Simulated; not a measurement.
The numbers below are computed, except where a source is named.
All-electron atom: U LXI in [Ar] 3d10 4s1.75 4p2 4d0.25 (fractional occupations, a model configuration).

Code: a radial shooting solver on a logarithmic mesh with Libxc functionals. Model: scalar-relativistic Kohn-Sham, r2SCAN, spin-unpolarised, spherical densities, finite nucleus; meta-GGA in the generalised Kohn-Sham scheme; Fermi nuclear charge, rms radius 5.8571 fm.

Energy parts (hartree):
total: -24947.9592
kinetic: 29778.3240
electron-nucleus: -58484.6767
Hartree: 4087.6635
exchange-correlation: -329.2700

Orbitals (lengths in bohr, moments of r in powers of bohr):
| orbital | occ. | eigenvalue (hartree) | <r^2> |
|---|---|---|---|
| 1s | 2 | -4397.850 | 0.0002620 |
| 2s | 2 | -929.8677 | 0.003897 |
| 2p | 6 | -795.2380 | 0.003478 |
| 3s | 2 | -326.8900 | 0.02416 |
| 3p | 6 | -288.9202 | 0.02557 |
| 3d | 10 | -257.2441 | 0.02100 |
| 4s | 1.75 | -159.7462 | 0.09314 |
| 4p | 2 | -145.4550 | 0.1016 |
| 4d | 0.25 | -132.7746 | 0.09946 |
| 4f | 0 | -122.4204 | 0.08042 |
| 5s | 0 | -93.78589 | 0.2589 |
| 5p | 0 | -87.02374 | 0.2842 |
| 5d | 0 | -80.99459 | 0.2918 |

The highest occupied level is 4d at -3613.0 eV. Summed over all electrons, <r^2> = 0.8320 bohr^2, which gives a Langevin (diamagnetic) susceptibility term of -0.659 x 10^-6 cm^3/mol. The electron density at the nucleus is 6.766e+06 e/bohr^3 (large components only). The density falls to 0.001 e/bohr^3 at r = 0.75 bohr.

The run behind this took 0.13 s on one thread (processor not recorded).
